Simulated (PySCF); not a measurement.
Species: C7H6NO (doublet state).
Numbering: `[CH:1]#[C:2][C:3](=[O:4])[NH:5][CH2:6][C:7]#[C:8][CH2:9]` (hydrogens: H10 on C1; H11 on N5; H12, H13 on C6; H14, H15 on C9)

Cartesian coordinates in Å at the GFN2-xTB level; atoms count from 1:
```
atom  x, y, z in Å
C1    -3.7469    1.2431    0.7626
C2    -2.9055    0.4869    0.3642
C3    -1.9629   -0.4694   -0.1784
O4    -2.2391   -1.2438   -1.0694
N5    -0.7543   -0.4146    0.4328
C6     0.3487   -1.2625    0.0185
C7     1.5314   -0.4924   -0.2809
C8     2.5076    0.2197   -0.4723
C9     3.6007    0.9761   -0.7051
H10   -4.4701    1.9145    1.1232
H11   -0.5769    0.2858    1.1358
H12    0.5737   -2.0010    0.8023
H13   -0.0005   -1.8013   -0.8732
H14    4.5850    0.5938   -0.5043
H15    3.5047    1.9731   -1.0946
```

The hyperfine couplings belong to this conformer and change with its torsions.

Method used: PySCF, UKS B3LYP, pcH-1 on C H N O, non-relativistic, mean-field spin-orbit, GIAO. Isolated species at its GFN2-xTB geometry (one conformer only). The geometry wasn't refined by DFT: couplings that depend on bond lengths, twists or pyramidal angles can differ widely from those at the functional's own minimum. The SCF solution wasn't tested for stability.

Question: Give the principal g shifts and their parts.

Answer: 
| Δg (ppm) | 1 | 2 | 3 |
| --- | --- | --- | --- |
| relativistic mass correction | -144 | -144 | -144 |
| gauge correction | 0 | 25 | 35 |
| orbital Zeeman/spin–orbit | 22 | 635 | 947 |
| total | -122 | 515 | 838 |

So g = 2.00220, 2.00283, 2.00316 and g_iso = 2.00273; the tensor is rhombic: the two nearest values differ by 34 % of g3 − g1. Axes: g3 points within 5° of the C6–C7 bond.

Question: What effective moment and Curie constant follow for a powder?

Answer: With the mean of g² = 4.0109 and S(S+1) = 0.75: μ_eff = √(⟨g²⟩S(S+1)) = 1.734 μB and χT = 0.12505·⟨g²⟩·S(S+1) = 0.376 cm³ K/mol (cgs; spin-Hamiltonian part alone).

Question: What are the electron Larmor frequencies g μB B/h along the three axes at 3350 mT?

Answer: 93.8778, 93.9078, 93.9229 GHz for g1, g2 and g3, a range of 45.0 MHz.

Question: Average each term over the three axes. Which is largest in size?

Answer: The orbital-Zeeman/spin–orbit term 535, the mass correction -144 and the gauge correction 20 ppm, for a total of 410 ppm. The orbital-Zeeman/spin–orbit term is the largest in size. The mass correction is the same along every axis, so the anisotropy comes from the other two: their spans along these axes are 35 (gauge) and 925 ppm (orbital Zeeman/spin–orbit).

Question: In a frozen sample, at which fields do the three g values resonate at 9.5, 34, 94 and 263 GHz (hyperfine left aside), and which band first spreads them over more than twice a line width of 1.0 mT?

Answer: 
| band | GHz | B(g3) mT | B(g2) mT | B(g1) mT | spread mT |
| --- | --- | --- | --- | --- | --- |
| X | 9.5 | 338.84 | 338.90 | 339.00 | 0.16 |
| Q | 34.0 | 1212.70 | 1212.89 | 1213.28 | 0.58 |
| W | 94.0 | 3352.75 | 3353.29 | 3354.36 | 1.61 |
| J | 263.0 | 9380.57 | 9382.08 | 9385.07 | 4.50 |

The spread grows in proportion to the frequency. J band is the first where it exceeds 2.0 mT.

The largest Mulliken spin populations are on C9 (+0.78), C7 (+0.53) and C8 (-0.26). The positive populations add up to 1.37 and the negative ones to -0.37, together 2S = 1. The angles at C9 add up to 360.0°, so it is planar; its axial dipolar tensor and the negative couplings of its protons fit spin in a p orbital normal to that plane.

The HOMO–LUMO gaps are 4.65 eV among the α and 4.80 eV among the β orbitals.

On Arm Neoverse V2, one thread, no GPU, shared host with 96 logical CPUs at a one-minute load of 16, this took 63 s of wall time (grids of density and orbitals included) and 0.97 GiB of memory at its peak.
